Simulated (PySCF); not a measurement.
Predicted microwave data (PBE0/pcSseg-1 in PySCF (dipole) on a GFN2-xTB geometry, gas phase) for one isomer of C6H8OS2Si:

```
Rotational constants : A = 1327, B = 532.7, C = 424.3 MHz
Dipole components    : |μa| = 1.21 D, |μb| = 1.55 D, |μc| = 0.87 D
Inertial defect      : -138.24 u·Å²
κ                    : -0.76
```

Question: Which structure is it? (One computed conformer of each.)
A. `[O:1]=[CH:2][c:3]1[cH:4][cH:5][c:6]([CH2:7][S:8][SiH3:9])[s:10]1` with O1–C2–C3–C4 -179°, C5–C6–C7–S8 75°, C6–C7–S8–Si9 64°
B. `[CH3:1][CH2:2][S:3][SiH2:4][c:5]1[cH:6][c:7](=[O:8])[c:9]1=[S:10]` with C1–C2–S3–Si4 180°, C2–S3–Si4–C5 180°, S3–Si4–C5–C6 0°
C. `[O:1]=[CH:2][CH2:3][S:4][SiH2:5][c:6]1[cH:7][cH:8][cH:9][s:10]1` with O1–C2–C3–S4 -89°, C2–C3–S4–Si5 67°, C3–S4–Si5–C6 163°, S4–Si5–C6–C7 2°
D. `[OH:1][c:2]1[cH:3][cH:4][c:5]([SH:6])[cH:7][c:8]1[S:9][SiH3:10]` with H–O1–C2–C3 -175°, C4–C5–S6–H 178°, C7–C8–S9–Si10 -86°
E. `[OH:1][c:2]1[cH:3][cH:4][c:5]([Si@@H:6]2[CH2:7][CH2:8][S:9]2)[s:10]1` with H–O1–C2–C3 179°, C4–C5–Si6–C7 81°, C5–Si6–C7–C8 -120°, Si6–C7–C8–S9 10°, C7–C8–S9–Si6 -9°, C5–Si6–S9–C8 125°
F. `[CH:1]#[C:2]/[C:3]([S:4][CH3:5])=[C:6](\[CH:7]=[O:8])[S:9][SiH3:10]` with C2–C3–S4–C5 0°, C3–C6–C7–O8 180°, C3–C6–S9–Si10 180°

Answer: D. It is Oc1ccc(S)cc1S[SiH3], an asymmetric top, point group C1. The candidates at the same level (rigid rotor, commonest isotopes):

```
                  SMILES  A (MHz)  B (MHz)  C (MHz)  μa (D)  μb (D)  μc (D)  Δ (u·Å²)  point group                        rotor
C#C/C(SC)=C(\C=O)S[SiH3]     1679    529.8    406.0    5.24    1.99    0.00    -10.10           Cs               asymmetric top
  Oc1ccc([Si@@H]2CCS2)s1     2486    422.9    390.2    1.43    2.22    1.07   -103.18           C1  near-prolate asymmetric top
      O=CCS[SiH2]c1cccs1     2314    419.1    365.0    0.07    1.75    0.70    -39.92           C1  near-prolate asymmetric top
    O=Cc1ccc(CS[SiH3])s1     1664    498.8    431.9    1.32    2.18    0.59   -146.84           C1               asymmetric top
   CCS[SiH2]c1cc(=O)c1=S     2026    351.2    301.5    5.32    0.92    0.00    -12.23           Cs  near-prolate asymmetric top
     Oc1ccc(S)cc1S[SiH3]     1327    532.7    424.3    1.21    1.55    0.87   -138.24           C1               asymmetric top
```

`O=CCS[SiH2]c1cccs1` has A 74 % too high; `O=Cc1ccc(CS[SiH3])s1` has A 25 % too high; `Oc1ccc([Si@@H]2CCS2)s1` has A 87 % too high; `C#C/C(SC)=C(\C=O)S[SiH3]` has A 26 % too high; `CCS[SiH2]c1cc(=O)c1=S` has A 53 % too high. No structure here is proved a minimum.

Cost: 6 timed runs behind this (PBE0/pcSseg-1 NMR shielding; inputs of 18 atoms) took 58 to 79 s of wall time each (median 65 s), on one thread of Arm Neoverse V1 or Arm Neoverse V2. The hosts were shared with other jobs, which can slow a run.
